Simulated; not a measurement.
Task: Method: non-relativistic Kohn-Sham, LB94 model potential, spin-unpolarised, spherical densities, point nucleus; computed with a radial shooting solver on a logarithmic mesh with Libxc functionals. Response by self-consistent Sternheimer equations with the Hartree and adiabatic LDA kernel. For heavy and open-shell atoms this level of theory can miss by tens of per cent. Estimate the static dipole polarisabilities of Dy ([Xe] 4f10 6s2) and Rn ([Rn]) and the C6 coefficients of the three pairs.

Result: alpha = 148.6 and 33.99 bohr^3; C6 = 2135 (Dy-Dy), 802.4 (Dy-Rn), 418.5 (Rn-Rn) hartree bohr^6.

Cost: of two timed runs behind this, the shorter took 0.93 s of wall time and the longer 1.2 s, on one thread (processor not recorded).
